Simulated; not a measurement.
Reactions of CH2BClF2 (`FBC(F)Cl`).

Computed with an electronic-structure code on PBE0-D4/def2-TZVP structures; ΔE is electronic, products minus reactants. CBS: MP2 limit from def2 TZ/QZ plus the TZ coupled-cluster correction, frozen cores. This one scheme is used for every species. For Se outer-core shells are correlated without core-valence functions, which leaves a few kJ/mol of doubt a bond. Scalar relativity is left out up to krypton. One conformer a species, not always the lowest. Close contacts that the SMILES don't draw, and that count in the energies: Cl···B 2.15 Å in `BC(F)Cl`.

Order these by ΔE at CCSD(T)/CBS, lowest first. (An estimate is asked.)
A. `FBC(F)Cl` + `C[CH2][AlH2]` → `C[CH]([AlH2])BF` + `FCCl`
B. `FBC(F)Cl` + `C[Se]CO` → `BC(F)Cl` + `C[Se]C(O)F`
C. `FBC(F)Cl` + dimethylamine → `CN(C)BF` + `FCCl`
D. `FBC(F)Cl` + `C[CH](F)[AlH2]` → `C[CH]([AlH2])BF` + `FC(F)Cl`

C (-152.2 kJ/mol), D (-86.0 kJ/mol), A (-41.3 kJ/mol), B (+197.1 kJ/mol).

Largest T1 diagnostic: 0.013, for `FBC(F)Cl`.

Wall times of runs on species here: PBE0-D4/def2-TZVP vibrational analysis (8 runs), 9.5 s to 2.4 min each. They ran on 2 to 4 threads of various Arm Neoverse and Intel Xeon processors (where recorded). Some shared hosts; development build.
